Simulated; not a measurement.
Molecular dynamics of Si21H8F4

input.yaml

```yaml
crystal:
  lattice:
    - [7.67918, 0.0, 0.0]
    - [0.0, 7.67918, 0.0]
    - [0.0, 0.0, 19.2555]
  atoms:
    - { symbol: H, position: [0.409392, 0.0, 0.0519332] }
    - { symbol: H, position: [0.090608, 0.0, 0.0519332] }
    - { symbol: H, position: [0.909392, 0.0, 0.0519332] }
    - { symbol: H, position: [0.590608, 0.0, 0.0519332] }
    - { symbol: H, position: [0.409392, 0.5, 0.0519332] }
    - { symbol: H, position: [0.090608, 0.5, 0.0519332] }
    - { symbol: H, position: [0.909392, 0.5, 0.0519332] }
    - { symbol: H, position: [0.590608, 0.5, 0.0519332] }
    - { symbol: Si, position: [0.25, 0.0, 0.0968814] }
    - { symbol: Si, position: [0.75, 0.0, 0.0968814] }
    - { symbol: Si, position: [0.25, 0.5, 0.0968814] }
    - { symbol: Si, position: [0.75, 0.5, 0.0968814] }
    - { symbol: Si, position: [0.24967943, 0.24979999, 0.16034462] }
    - { symbol: Si, position: [0.74988246, 0.25257709, 0.16815515] }
    - { symbol: Si, position: [0.24948993, 0.75081081, 0.16780994] }
    - { symbol: Si, position: [0.75010953, 0.7482308, 0.16362461] }
    - { symbol: Si, position: [0.01087878, 0.23478916, 0.22689773] }
    - { symbol: Si, position: [0.48883631, 0.23474313, 0.2265959] }
    - { symbol: Si, position: [-0.0037877, 0.74275407, 0.23431058] }
    - { symbol: Si, position: [0.50331839, 0.74276971, 0.23391099] }
    - { symbol: Si, position: [-0.02461977, -0.00866402, 0.30137487] }
    - { symbol: Si, position: [0.52392807, -0.00881381, 0.30094354] }
    - { symbol: Si, position: [-0.00853903, 0.49208892, 0.30179647] }
    - { symbol: Si, position: [0.50806837, 0.49218139, 0.30135595] }
    - { symbol: Si, position: [0.2497759, 0.07056047, 0.31472751] }
    - { symbol: Si, position: [0.74904513, 0.07871981, 0.37654746] }
    - { symbol: Si, position: [0.24989869, 0.36845517, 0.31339088] }
    - { symbol: Si, position: [0.74963395, 0.32315865, 0.30457105] }
    - { symbol: Si, position: [0.25856422, 0.22272024, 0.51898825] }
    - { symbol: F, position: [0.07056695, 0.27171496, 0.49238525] }
    - { symbol: F, position: [0.30416424, 0.0300037, 0.49701069] }
    - { symbol: F, position: [0.39612828, 0.35284879, 0.48716119] }
    - { symbol: F, position: [0.26323509, 0.2365008, 0.60080248] }
basis:
  ecutwfc: 420.0
kpoints:
  mp_grid: { grid: [1, 1, 1] }
hamiltonian:
  xc: pbe
  dispersion: d3bj
  pseudopotentials: { kind: paw, paw: { folder: soft_1 } }
scf:
  occupations: { method: fermi_dirac, width: 0.02 }
  lower_state_search: "off"
md:
  timestep: 0.5
  n_steps: 170
  ensemble: nvt_langevin
  temperature: 300.0
  initial_velocities: maxwell_boltzmann
  seed: 643012
  friction: 0.01
  constraints: [{ sites: [0, 1, 2, 3, 4, 5, 6, 7, 8, 9, 10, 11] }]
```

Run as:

```bash
$ dft run input.yaml --threads 1 --pin off --max-ram 3072MiB --backend cpu --events-out ev --progress --plain --runs-dir out
```

It starts from a relaxed structure.

Output, in part (step lines):

```
md step     0: t =     0.00 fs  T =   300.0 K  F+E_penalty+E_count = -16709.19544995 eV  E_kin = 0.814338 eV  (12 SCF iters)
md step     1: t =     0.50 fs  T =   302.6 K  F+E_penalty+E_count = -16709.19334600 eV  E_kin = 0.821370 eV  (7 SCF iters)
md step     2: t =     1.00 fs  T =   303.8 K  F+E_penalty+E_count = -16709.18845696 eV  E_kin = 0.824607 eV  (7 SCF iters)
md step     3: t =     1.50 fs  T =   296.8 K  F+E_penalty+E_count = -16709.18089597 eV  E_kin = 0.805650 eV  (7 SCF iters)
md step     4: t =     2.00 fs  T =   305.5 K  F+E_penalty+E_count = -16709.17050075 eV  E_kin = 0.829300 eV  (7 SCF iters)
md step     5: t =     2.50 fs  T =   305.5 K  F+E_penalty+E_count = -16709.15722171 eV  E_kin = 0.829378 eV  (4 SCF iters)
md step     6: t =     3.00 fs  T =   315.4 K  F+E_penalty+E_count = -16709.14153170 eV  E_kin = 0.856271 eV  (3 SCF iters)
md step     7: t =     3.50 fs  T =   308.6 K  F+E_penalty+E_count = -16709.12351148 eV  E_kin = 0.837656 eV  (4 SCF iters)
[... lines left out ...]
```

The steps, from the saved trajectory:

```csv
time (fs),T (K),potential energy less start (eV)
0.0,300,0.000
2.5,306,0.038
5.0,275,0.135
7.5,223,0.260
10.0,179,0.361
12.5,148,0.411
15.0,131,0.414
17.5,153,0.404
20.0,172,0.414
22.5,178,0.451
25.0,184,0.489
27.5,186,0.503
30.0,207,0.488
32.5,207,0.453
35.0,229,0.426
37.5,221,0.442
40.0,203,0.489
42.5,213,0.532
45.0,216,0.549
47.5,231,0.532
50.0,217,0.514
52.5,225,0.516
55.0,204,0.541
57.5,204,0.581
60.0,203,0.619
62.5,192,0.633
65.0,208,0.619
67.5,223,0.602
70.0,240,0.590
72.5,217,0.608
75.0,239,0.640
77.5,224,0.670
80.0,205,0.686
82.5,195,0.679
85.0,216,0.645
```

The run went to its last step. The mean temperature of the second half is 29 % below the set value. A run of 0.085 ps of so small a system gives no equilibrium averages. Limits of this set-up: coarse k mesh, slab without dipole correction.

Mean squared displacements from the first frame to the last: H 0.00 Å², Si 0.02 Å², F 0.07 Å².

Last frame:

```xyz
33
Lattice="7.6792 0.0000 0.0000 0.0000 7.6792 0.0000 0.0000 0.0000 19.2555" Properties=species:S:1:pos:R:3
H 3.144 0.000 1.000
H 0.696 0.000 1.000
H 6.983 0.000 1.000
H 4.535 0.000 1.000
H 3.144 3.840 1.000
H 0.696 3.840 1.000
H 6.983 3.840 1.000
H 4.535 3.840 1.000
Si 1.920 0.000 1.865
Si 5.759 0.000 1.865
Si 1.920 3.840 1.865
Si 5.759 3.840 1.865
Si 1.867 1.914 3.150
Si 5.559 1.849 3.338
Si 1.984 5.700 3.292
Si 5.797 5.758 3.188
Si -0.008 1.727 4.241
Si 3.598 1.859 4.521
Si -0.004 5.714 4.548
Si 3.912 5.769 4.598
Si -0.202 -0.049 5.793
Si 4.056 0.019 5.954
Si -0.177 3.712 5.717
Si 3.761 3.833 5.963
Si 1.939 0.604 6.200
Si 5.860 0.573 7.418
Si 1.834 2.869 6.034
Si 5.653 2.394 5.953
Si 1.995 1.761 9.759
F 0.501 2.007 9.396
F 2.550 0.378 9.280
F 2.961 2.886 9.264
F 2.022 1.830 11.353
```

Run time: 12 min on 1 thread of Arm Neoverse V2 (shared host), peak memory 0.79 GiB.
